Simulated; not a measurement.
The thallium ion Tl+, 80 electrons, occupied as [Xe] 4f14 5d10 6s1 6p1 (not the ground configuration). Method: scalar-relativistic Kohn-Sham, OLYP, spin-unpolarised, spherical densities, point nucleus; computed with a radial shooting solver on a logarithmic mesh with Libxc functionals.

Unscreened Slater integrals over Kohn-Sham orbitals (cm^-1).

\begin{tabular}{lr}
integral & value \\ \hline
F0(6p,6p) & 61191 \\
F2(6p,6p) & 32481 \\
F0(6p,6s) & 69703 \\
G1(6p,6s) & 40773 \\
F0(6p,5d) & 76766 \\
F2(6p,5d) & 22594 \\
G1(6p,5d) & 9437.9 \\
G3(6p,5d) & 7628.2 \\
F0(6p,5p) & 78824 \\
F2(6p,5p) & 16069 \\
G0(6p,5p) & 2601.2 \\
G2(6p,5p) & 3484.2 \\
F0(6s,6s) & 84484 \\
F0(6s,5d) & 100380 \\
G2(6s,5d) & 22220 \\
F0(6s,5p) & 105060 \\
G1(6s,5p) & 7727.5 \\
F0(5d,5d) & 145650 \\
F2(5d,5d) & 75543 \\
F4(5d,5d) & 50144 \\
F0(5d,5p) & 165100 \\
F2(5d,5p) & 82249 \\
G1(5d,5p) & 99517 \\
G3(5d,5p) & 61738 \\
F0(5p,5p) & 196150 \\
F2(5p,5p) & 105740 \\
\end{tabular}

Derived for the open shells (J is the average intra-shell exchange parameter used in DFT+U). 6p: J = F2/5 = 6496 cm^-1.

The run behind this took 0.22 s of wall time on one thread (processor not recorded).
